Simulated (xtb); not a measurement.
xtb was given this input:
```
$ xtb mol.xyz --gfn 1 --uhf 1 --vomega --json

# file mol.xyz
11

O     -0.05892672     1.35633054    -0.11322781
C     -0.02863471     0.02565496     0.35439911
H      0.82063304     1.73921461    -0.02733603
H      0.14012484     0.02515463     1.45324908
C     -1.32028118    -0.61414156     0.06029069
C      1.14796001    -0.75883329    -0.27258888
H      1.05098018    -0.75215105    -1.35533659
H     -2.03739428    -0.10086714    -0.54501858
H      2.09748678    -0.30189391     0.00291482
H     -1.53264840    -1.58991250     0.44633478
H      1.13796680    -1.78626957     0.07840942
```

### Question
What does this run give for the vertical electron affinity (with the method's empirical shift), vertical ionisation energy (with the method's empirical shift)?

### Answer

| Item | Result |
|---|---|
| vertical electron affinity (with the method's empirical shift) | 0.48 eV |
| vertical ionisation energy (with the method's empirical shift) | 8.61 eV |
